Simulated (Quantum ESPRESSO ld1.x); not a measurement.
Input file for ld1.x (Quantum ESPRESSO 7.5):

```
 &input
    zed=89.0,
    iswitch=1,
    rel=2,
    dft='BLYP',
    config='[Xe] 4f14 5d10 6p6 7p2',
    rel_dist='energy',
    lsmall=.true.,
    prefix='ld1',
    max_out_wfc=37,
    file_charge='ld1.rho',
 /
```

Command: `OMP_NUM_THREADS=1 ld1.x < ld1.in > ld1.out`

It prints:

```
     Program LD1 v.7.5 starts

     --------------------------- All-electron run ----------------------------

     dirac relativistic calculation

     atomic number is 89.00
     dft =BLYP   lsd =0 sic =0 latt =0  beta=0.20 tr2=1.0E-14
     Exchange-correlation= BLYP
                           (   1   3   1   3   0   0   0)
     mesh =2137 r(mesh) =  99.42103 a.u. xmin = -8.00 dx = 0.00800
     1 Ry =  13.60569312 eV, c = 137.03599908

     n l j   nl                  e(Ry)          e(Ha)          e(eV)
     Spin orbit split results
     1 0 0.5 1S 1( 2.00)     -7859.7336     -3929.8668   -106937.1235
     2 0 0.5 2S 1( 2.00)     -1451.5628      -725.7814    -19749.5186
     2 1 0.5 2P 1( 2.00)     -1398.0030      -699.0015    -19020.8001
     2 1 1.5 2P 1( 4.00)     -1158.9641      -579.4821    -15768.5103
     3 0 0.5 3S 1( 2.00)      -363.8738      -181.9369     -4950.7550
     3 1 0.5 3P 1( 2.00)      -339.6226      -169.8113     -4620.8014
     3 1 1.5 3P 1( 4.00)      -285.0385      -142.5193     -3878.1464
     4 0 0.5 4S 1( 2.00)       -92.3752       -46.1876     -1256.8281
     4 1 0.5 4P 1( 2.00)       -81.5787       -40.7893     -1109.9347
     4 1 1.5 4P 1( 4.00)       -67.5923       -33.7962      -919.6404
     3 2 1.5 3D 1( 4.00)      -246.2826      -123.1413     -3350.8449
     3 2 2.5 3D 1( 6.00)      -235.0278      -117.5139     -3197.7160
     5 0 0.5 5S 1( 2.00)       -21.8625       -10.9312      -297.4538
     5 1 0.5 5P 1( 2.00)       -17.7977        -8.8989      -242.1503
     5 1 1.5 5P 1( 4.00)       -14.6441        -7.3221      -199.2433
     4 2 1.5 4D 1( 4.00)       -50.2929       -25.1464      -684.2697
     4 2 2.5 4D 1( 6.00)       -47.7016       -23.8508      -649.0132
     4 3 2.5 4F 1( 6.00)       -25.0302       -12.5151      -340.5527
     4 3 3.5 4F 1( 8.00)       -24.3774       -12.1887      -331.6711
     5 2 1.5 5D 1( 4.00)        -8.7160        -4.3580      -118.5874
     5 2 2.5 5D 1( 6.00)        -8.2547        -4.1274      -112.3113
     6 1 0.5 6P 1( 2.00)        -4.1190        -2.0595       -56.0422
     6 1 1.5 6P 1( 4.00)        -3.5259        -1.7629       -47.9718
     7 1 0.5 7P 1( 2.00)        -1.4650        -0.7325       -19.9325
     7 1 1.5 7P 1( 0.00)        -1.3280        -0.6640       -18.0685
     Averaged results
     1 0     1S 1( 2.00)     -7859.7336     -3929.8668   -106937.1235
     2 0     2S 1( 2.00)     -1451.5628      -725.7814    -19749.5186
     2 1     2P 1( 6.00)     -1238.6438      -619.3219    -16852.6069
     3 0     3S 1( 2.00)      -363.8738      -181.9369     -4950.7550
     3 1     3P 1( 6.00)      -303.2332      -151.6166     -4125.6981
     4 0     4S 1( 2.00)       -92.3752       -46.1876     -1256.8281
     4 1     4P 1( 6.00)       -72.2544       -36.1272      -983.0719
     3 2     3D 1(10.00)      -239.5297      -119.7648     -3258.9675
     5 0     5S 1( 2.00)       -21.8625       -10.9312      -297.4538
     5 1     5P 1( 6.00)       -15.6953        -7.8477      -213.5456
     4 2     4D 1(10.00)       -48.7381       -24.3691      -663.1158
     4 3     4F 1(14.00)       -24.6571       -12.3286      -335.4775
     5 2     5D 1(10.00)        -8.4392        -4.2196      -114.8217
     6 1     6P 1( 6.00)        -3.7236        -1.8618       -50.6620
     7 1     7P 1( 2.00)        -1.3737        -0.6868       -18.6898

     final scf error:  6.9E-15 reached in  26 iterations

     Etot =  -51564.945383 Ry,  -25782.472691 Ha, -701576.822782 eV

     Ekin =   62199.490972 Ry,   31099.745486 Ha,  846267.186577 eV
     Encl = -132008.875586 Ry,  -66004.437793 Ha,-1796072.250735 eV
     Eh   =   19145.431478 Ry,    9572.715739 Ha,  260486.865400 eV
     Exc  =    -900.992247 Ry,    -450.496124 Ha,  -12258.624024 eV

     normalization and overlap integrals

     s(1S/1S) =  1.000000  <r> =   0.0143  <r2> =    0.0003  r(max) =   0.0086
     s(1S/2S) = -0.000000
     s(1S/3S) = -0.000000
     s(1S/4S) =  0.000000
     s(1S/5S) =  0.000000
     s(2S/2S) =  1.000000  <r> =   0.0594  <r2> =    0.0042  r(max) =   0.0510
     s(2S/3S) =  0.000000
     s(2S/4S) =  0.000000
     s(2S/5S) =  0.000000
     s(2P/2P) =  1.000000  <r> =   0.0483  <r2> =    0.0029  r(max) =   0.0373
     s(2P/3P) =  0.000000
     s(2P/4P) =  0.000000
     s(2P/5P) =  0.000000
     s(2P/6P) =  0.000000
     s(2P/7P) =  0.000000
     s(2P/2P) =  1.000000  <r> =   0.0581  <r2> =    0.0041  r(max) =   0.0452
     s(2P/3P) =  0.000000
     s(2P/4P) =  0.000000
     s(2P/5P) =  0.000000
     s(2P/6P) =  0.000000
     s(2P/7P) =  0.000000
     s(3S/3S) =  1.000000  <r> =   0.1545  <r2> =    0.0275  r(max) =   0.1442
     s(3S/4S) =  0.000000
     s(3S/5S) =  0.000000
     s(3P/3P) =  1.000000  <r> =   0.1455  <r2> =    0.0248  r(max) =   0.1331
     s(3P/4P) =  0.000000
     s(3P/5P) =  0.000000
     s(3P/6P) =  0.000000
     s(3P/7P) =  0.000000
     s(3P/3P) =  1.000000  <r> =   0.1632  <r2> =    0.0310  r(max) =   0.1501
     s(3P/4P) =  0.000000
     s(3P/5P) =  0.000000
     s(3P/6P) =  0.000000
     s(3P/7P) =  0.000000
     s(4S/4S) =  1.000000  <r> =   0.3374  <r2> =    0.1287  r(max) =   0.3209
     s(4S/5S) =  0.000000
     s(4P/4P) =  1.000000  <r> =   0.3365  <r2> =    0.1290  r(max) =   0.3183
     s(4P/5P) =  0.000000
     s(4P/6P) =  0.000000
     s(4P/7P) =  0.000000
     s(4P/4P) =  1.000000  <r> =   0.3724  <r2> =    0.1575  r(max) =   0.3504
     s(4P/5P) =  0.000000
     s(4P/6P) =  0.000000
     s(4P/7P) =  0.000000
     s(3D/3D) =  1.000000  <r> =   0.1410  <r2> =    0.0233  r(max) =   0.1162
     s(3D/4D) =  0.000000
     s(3D/5D) =  0.000000
     s(3D/3D) =  1.000000  <r> =   0.1463  <r2> =    0.0250  r(max) =   0.1209
     s(3D/4D) = -0.000000
     s(3D/5D) = -0.000000
     s(5S/5S) =  1.000000  <r> =   0.7139  <r2> =    0.5698  r(max) =   0.6753
     s(5P/5P) =  1.000000  <r> =   0.7467  <r2> =    0.6261  r(max) =   0.6972
     s(5P/6P) =  0.000000
     s(5P/7P) =  0.000000
     s(5P/5P) =  1.000000  <r> =   0.8260  <r2> =    0.7656  r(max) =   0.7675
     s(5P/6P) =  0.000000
     s(5P/7P) =  0.000000
     s(4D/4D) =  1.000000  <r> =   0.3710  <r2> =    0.1587  r(max) =   0.3394
     s(4D/5D) =  0.000000
     s(4D/4D) =  1.000000  <r> =   0.3819  <r2> =    0.1680  r(max) =   0.3476
     s(4D/5D) = -0.000000
     s(4F/4F) =  1.000000  <r> =   0.3760  <r2> =    0.1664  r(max) =   0.3010
     s(4F/4F) =  1.000000  <r> =   0.3816  <r2> =    0.1713  r(max) =   0.3034
     s(5D/5D) =  1.000000  <r> =   0.9380  <r2> =    0.9987  r(max) =   0.8448
     s(5D/5D) =  1.000000  <r> =   0.9662  <r2> =    1.0596  r(max) =   0.8653
     s(6P/6P) =  1.000000  <r> =   1.7041  <r2> =    3.2410  r(max) =   1.5642
     s(6P/7P) =  0.000000
     s(6P/6P) =  1.000000  <r> =   1.8863  <r2> =    3.9686  r(max) =   1.7356
     s(6P/7P) =  0.000000
     s(7P/7P) =  1.000000  <r> =   3.6595  <r2> =   14.8468  r(max) =   3.4812
     s(7P/7P) =  1.000000  <r> =   3.9698  <r2> =   17.4595  r(max) =   3.8014

     ------------------------ End of All-electron run ------------------------
```

Run on one thread of a shared host, so times are rough (Intel(R) Xeon(R) Processor @ 2.60GHz): 0.64 s of CPU time, 2 s wall, 26 iterations on 2137 mesh points.
